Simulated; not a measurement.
Reaction (formal exchange of groups at a C–C bond): `CC(F)C[SiH3]` + `N[SiH3]` → `N[SiH2]C[SiH3]` + `CCF`

Computed with an electronic-structure code on PBE0-D4/def2-TZVP structures; ΔE is electronic, products minus reactants. CCSD(T)/CBS is the MP2 limit (def2-TZVPP, def2-QZVPP) plus CCSD(T) − MP2 in def2-TZVPP, frozen cores. This one scheme is used for every species. DFT in def2-TZVPP. Each species was taken in one conformer, which may not be the lowest.

```tsv
level	ΔE (kJ/mol)	difference from CCSD(T)/CBS
PBE-D4	-42.3	-1.6
BLYP-D4	-40.3	0.4
ωB97M-V	-40.5	0.2
B2PLYP	-41.0	-0.3
r2SCAN	-42.0	-1.3
PBE0	-43.1	-2.4
RPA@PBE/def2-TZVPP	-35.3	5.4
CCSD/def2-SVP	-24.0	16.7
SCS-MP2/def2-QZVPP	-40.7	0.0
CCSD/CBS(def2)	-40.9	-0.2
CCSD(T)/CBS	-40.7	0
```

Largest T1 diagnostic among the species: 0.011.

At CCSD(T), def2-SVP lies +17.9 kJ/mol from the extrapolated value and def2-TZVPP +1.4 kJ/mol. Leaving LDA and LC-ωPBE aside and taking each functional with its dispersion term where it has one, the values, not all of them listed here, spread over 5.6 kJ/mol, from HSE06-D4 to ωB97X-V. LDA lies +6.9 kJ/mol from PBE without D4.

CCSD(T)/CBS has its own doubt, a few kJ/mol and more with outer-core shells, so smaller differences from it don't rank the levels.

Wall-clock times of runs on species here (7 to 14 atoms): BLYP-D4/def2-TZVPP single point (4 runs), 0.5 to 2.5 s each; PBE0-D4/def2-TZVP vibrational analysis (4 runs), 15 s to 3.9 min each. They ran on 2 to 4 threads of various AMD EPYC, Arm Neoverse and Intel Xeon processors (where recorded). Some hosts were shared with other jobs. The program was a development build.
